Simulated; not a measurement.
Reactions of CH4OZn, SMILES `C[O][ZnH]`.

Isolated molecules relaxed with PBE0-D4/def2-TZVP; ΔE leaves out vibrations. CCSD(T)/CBS adds triple-zeta CCSD(T) − MP2 to the extrapolated MP2 energy (def2 sets, frozen cores). This one scheme is used for every species. DFT in def2-TZVPP. For Ge outer-core shells are correlated without core-valence functions, which leaves a few kJ/mol of doubt a bond. Scalar relativity is left out up to krypton. One conformer a species, not always the lowest.

```csv
reaction,MP2/CBS(def2) (eV),HF/CBS(def2) (eV),ωB97X-V (eV),CCSD(T)/CBS(def2) (eV)
`C[O][ZnH]` + `OCF` → `FC[O][ZnH]` + CH₃OH,-0.24,-0.29,-0.26,-0.27
`C[O][ZnH]` + `C[SiH2]O` → `C[SiH2][O][ZnH]` + CH₃OH,-0.39,-0.45,-0.37,-0.39
`C[O][ZnH]` + `F[SiH2]O[SiH2]F` → `F[SiH2][O][ZnH]` + `CO[SiH2]F`,-0.31,-0.32,-0.31,-0.31
`C[O][ZnH]` + `[OH][GeH3]` → `[ZnH][O][GeH3]` + CH₃OH,-0.27,-0.29,-0.23,-0.26
`C[O][ZnH]` + `N=CO` → `O/C=[N]/[ZnH]` + CH₃OH,0.09,0.19,0.14,0.13
```

Largest T1 diagnostic: 0.017, for `C[O][ZnH]`.

Wall times of runs on species here: PBE0-D4/def2-TZVP vibrational analysis (12 runs), 11 s to 2.6 min each. They ran on 2 to 4 threads of various AMD EPYC, Arm Neoverse and Intel Xeon processors (where recorded), plus one NVIDIA H100 GPU for one of the runs. Some shared hosts and GPUs; development build.
